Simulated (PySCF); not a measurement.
PySCF input:

```python
from pyscf import gto, scf, dft

mol = gto.M(
    atom='''
    O    -1.26833340   -0.54710562    0.00824721
    S    -0.14922914    0.49793037    0.02004487
    F     1.39270370   -0.39889344   -0.04296616
    ''',
    basis='def2-tzvpd',
    charge=-1,
    spin=0,
    verbose=4,
)

mf = dft.RKS(mol, xc='bp86').density_fit(auxbasis='def2-universal-jkfit')
mf.grids.level = 3
mf.conv_tol = 1e-9
mf.max_cycle = 100
mf.max_memory = 1500
mf.kernel()
if not mf.converged:
    mf = mf.newton()
    mf.kernel(mf.make_rdm1())
mf.analyze()
```

Problem. Predict the final energy.

Solution. -573.42217 Eh (BP86/def2-TZVPD).
